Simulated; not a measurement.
Ra4+, 84 electrons, occupied as [Xe] 4f14 5d10 6s1.5 6p4 7p0.5 (fractional occupations, a model configuration).

Method: Dirac Kohn-Sham, PBEsol, spin-unpolarised, spherical densities, finite nucleus; open shells fill j = l - 1/2 first; Fermi nuclear charge, rms radius 5.7211 fm; computed with a radial shooting solver on a logarithmic mesh with Libxc functionals.

Energy parts (eV):
| part | energy |
|---|---|
| total | -681051.76 |
| kinetic | 814832.40 |
| electron-nucleus | -1737765.93 |
| Hartree | 253685.74 |
| exchange-correlation | -11803.97 |

Orbitals (lengths in bohr, moments of r in powers of bohr; r(max) is where P^2 peaks):
orbital  occ.  eigenvalue (eV)    r(max)   <1/r>       <r^4>  small-component weight
1s1/2       2        -103907.4  0.008787   113.4   2.480e-07                1.15e-01
2s1/2       2        -19111.84   0.05192   28.41  0.00003440                2.68e-02
2p1/2       2        -18419.00   0.03743   28.38  0.00001989                2.70e-02
2p3/2       4        -15345.62   0.04586   21.64  0.00003510                2.32e-02
3s1/2       2        -4770.468    0.1463   10.38    0.001229                9.14e-03
3p1/2       2        -4452.543    0.1357   10.30    0.001049                9.10e-03
3p3/2       4        -3753.038    0.1525   8.522    0.001589                7.99e-03
3d3/2       4        -3235.457    0.1177   8.425    0.001019                7.88e-03
3d5/2       6        -3090.325    0.1222   8.051    0.001150                7.60e-03
4s1/2       2        -1200.368    0.3266   4.438     0.02566                3.25e-03
4p1/2       2        -1058.592    0.3229   4.331     0.02643                3.16e-03
4p3/2       4        -880.3979    0.3562   3.718     0.03887                2.73e-03
4d3/2       4        -650.6375    0.3450   3.533     0.04219                2.52e-03
4d5/2       6        -617.5227    0.3548   3.402     0.04708                2.42e-03
4f5/2       6        -316.6698    0.3057   3.113     0.05609                2.07e-03
4f7/2       8        -308.4337    0.3101   3.063     0.05926                2.03e-03
5s1/2       2        -281.4641    0.6896   1.929      0.5068                9.86e-04
5p1/2       2        -228.5611    0.7137   1.816      0.6292                8.97e-04
5p3/2       4        -189.2671    0.7863   1.593      0.9393                7.56e-04
5d3/2       4        -112.1041    0.8666   1.360       1.773                5.73e-04
5d5/2       6        -106.4739    0.8916   1.312       2.001                5.43e-04
6s1/2     1.5         -72.1812     1.496  0.8178       11.81                2.39e-04
6p1/2       2         -57.0341     1.636  0.7314       18.09                1.96e-04
6p3/2       2         -50.0727     1.810  0.6533       26.53                1.64e-04
6d3/2       0         -31.1126     2.288  0.5013       76.64                1.02e-04
6d5/2       0         -30.3152     2.349  0.4885       84.34                9.84e-05
7s1/2       0         -28.5169     3.172  0.3916       200.2                7.10e-05
7p1/2     0.5         -23.8203     3.569  0.3488       316.9                5.85e-05
7p3/2       0         -21.9957     3.872  0.3220       422.5                5.20e-05

The highest occupied level is 7p1/2 at -23.820 eV. The configuration is held as typed, so some empty levels lie below it. The electron density at the nucleus is 4.428e+06 e/bohr^3. Summed over all electrons, <r^2> = 50.56 bohr^2, which gives a Langevin (diamagnetic) susceptibility term of -40 x 10^-6 cm^3/mol.

Run on one thread of a shared host, so times are rough (AMD EPYC 7R43 64-Core Processor): 0.17 s of CPU time, 0.17 s wall, 14 iterations on 2266 mesh points.
